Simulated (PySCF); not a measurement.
Species: mer-W(CNMe)3(CO)3, C9H9N3O3W (singlet state).
SMILES: `C[N+]#[C-]->[W](<-[C-]#[O+])(<-[C-]#[O+])(<-[C-]#[O+])(<-[C-]#[N+]C)<-[C-]#[N+]C`

The closed-shell ground state was solved at several levels (PySCF, density fitting, gas phase). Isolated species at its PBE0-D3(BJ)/def2-SVP geometry, gas phase. Atoms past krypton carry effective core potentials; spin–orbit coupling is left out.

| level | basis functions | total energy (Eh) | HOMO (eV) | LUMO (eV) | gap (eV) | dipole (D) |
| --- | --- | --- | --- | --- | --- | --- |
| PBE0/pcSseg-1 (def2-TZVP on W) | 340 | -804.5298 | -4.92 | -0.41 | 4.51 | 5.71 |
| wB97X-D/pcSseg-1 (def2-TZVP on W) | 340 | -805.1306 | -6.36 | 1.23 | 7.59 | 5.86 |

Q: What might wB97X-D/def2-SVPD (416 basis functions) give for the same quantities?

A: Total energy -804.6640 Eh, HOMO -6.44 eV, LUMO 1.14 eV, gap 7.58 eV, dipole 5.84 D.

Q: How far do the dipole and the HOMO energy spread over the levels?

A: The dipole runs from 5.71 to 5.86 D (mean 5.80 D) and the HOMO from -6.44 to -4.92 eV.

The pairwise dispersion term of wB97X-D wasn't added to the energies; at a given geometry it leaves orbitals and properties as they are.

Wall times with 25 atoms in the input: wB97X-D/pcSseg-1 W:def2-TZVP NMR shielding, 81 s; PBE0/pcSseg-1 W:def2-TZVP NMR shielding, 83 s; TDDFT wB97X-D/def2-SVPD, 2.5 min. They ran on 2 threads of Intel Xeon 6975P-C. Each time covers all that its run computed. The hosts were shared with other jobs.
